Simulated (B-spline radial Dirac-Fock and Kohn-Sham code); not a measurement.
Ionisation of each subshell: Ds⁶⁸⁺

System: Ds⁶⁸⁺, configuration [Kr] 4d6 (predicted ground configuration); nuclear rms radius 6.0522 fm (A = 282).

Input file task.json (cfg lists n, l and occupation; rrms is the nuclear radius in fm):

```json
{"items": [{
  "Z": 110,
  "q": 68,
  "cfg": [[1, 0, 2], [2, 0, 2], [2, 1, 6], [3, 0, 2], [3, 1, 6], [3, 2, 10], [4, 0, 2], [4, 1, 6], [4, 2, 6]],
  "A": 282,
  "rrms": 6.0522,
  "do": ["binding"]
}]}
```

Launch: `python xray_run.py task.json out`

Method: Dirac-Fock energy differences between relaxed states, corrected for Breit and QED terms. Computed with a radial atomic solver. No correlation. Energies are counted from the vacuum level.

All terms are in eV, carry their sign (relaxation lowers the binding energy) and add up to the binding energy; ⟨r⟩ is the mean radius of the orbital in the initial state.

```tsv
subshell	−ε (Koopmans)	relaxation	Gaunt	retardation	QED	binding energy	⟨r⟩ (bohr)
K	187438.0	-84.19	-1022.26	99.31	-494.65	185936.2	0.010
L1	41306.2	-33.89	-142.79	12.43	-93.36	41048.6	0.042
L2	40255.3	-41.33	-232.64	17.23	-18.18	39980.4	0.033
L3	30454.5	-30.53	-129.87	34.16	-14.00	30314.3	0.046
M1	14055.4	-9.43	-33.40	3.30	-21.61	13994.2	0.109
M2	13569.8	-10.96	-51.59	3.11	-4.84	13505.5	0.101
M3	11133.6	-7.72	-28.88	7.84	-4.38	11100.5	0.123
M4	10406.3	-10.41	-22.02	2.19	1.10	10377.2	0.105
M5	9979.2	-9.27	-15.99	2.42	0.17	9956.6	0.111
N1	6495.6	-1.59	-11.28	1.27	-7.06	6476.9	0.223
N2	6262.1	-1.83	-16.74	1.14	-1.52	6243.2	0.217
N3	5447.3	-1.26	-9.39	2.80	-1.50	5438.0	0.250
N4,5	5028.6	-1.39	-5.83	0.99	0.12	5022.5	0.245
```

For the deepest level, K (1s), the Breit terms make up -0.496 % of the binding energy, QED -0.266 % and orbital relaxation -0.045 %.

Spin-orbit splittings: 2p 9666.2 eV, 3p 2405.0 eV, 3d 420.6 eV, 4p 805.2 eV.

Going to the tabulated ground configuration of the next ion removes an electron from N4,5 (4d), computed at 5022.5 eV. NIST lists 4960 ± 50 eV as the ionisation energy of this species (theoretical), -62.46 eV from the computed value. Where a p, d or f shell is open in either ion the computed value averages over both j values and all terms, while the table refers to the lowest levels; that difference holds spin-orbit splitting (largest in heavy or highly charged ions), term energies where several electrons share open shells, and correlation, and it can reach 10 % or more.
